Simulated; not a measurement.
Start from `SCBCl` and change one atom or group to get `ClBCCl`.

PBE0-D4/def2-TZVP geometries, multiplicity 1. Each molecule was computed in one conformer, which needn't be the lowest.

```csv
property,`SCBCl`
LUMO energy (B3LYP/def2-TZVPP) / eV,-1.80
size of the dipole moment (ωB97M-V/def2-TZVPP) / D,1.38
HOMO energy (PBE/def2-TZVPP) / eV,-5.71
LUMO energy (ωB97M-V/def2-TZVPP) / eV,0.44
HOMO–LUMO gap (ωB97M-V/def2-TZVPP) / eV,9.67
LUMO energy (PBE0/def2-TZVPP) / eV,-1.60
```

Task: Give the same properties after the change, and the shifts. (An estimate is asked.)

Result: Computed: 
| property | `ClBCCl` | shift |
| --- | --- | --- |
| LUMO energy (B3LYP/def2-TZVPP) / eV | -1.83 | -0.03 |
| size of the dipole moment (ωB97M-V/def2-TZVPP) / D | 1.67 | 0.29 |
| HOMO energy (PBE/def2-TZVPP) / eV | -7.08 | -1.37 |
| LUMO energy (ωB97M-V/def2-TZVPP) / eV | 0.40 | -0.04 |
| HOMO–LUMO gap (ωB97M-V/def2-TZVPP) / eV | 11.09 | 1.42 |
| LUMO energy (PBE0/def2-TZVPP) / eV | -1.63 | -0.03 |

The zero-point energy changes by -19.8 kJ/mol with -3 modes. Dipoles are sizes alone; their direction can turn.

B3LYP here is the variant with VWN-RPA as its local correlation; programs differ in this.

Positive LUMOs are unbound, so they and the gaps depend on the basis.

Wall times of runs on species here (7 to 8 atoms): PBE0-D4/def2-TZVPP single point (2 runs), 3 to 5 s each; PBE0-D4/def2-TZVP vibrational analysis (2 runs), 95 s to 2.8 min each. They ran on 2 threads of Arm Neoverse V1 or Intel Xeon Platinum 8259CL. The hosts were shared, and the program was a development build.
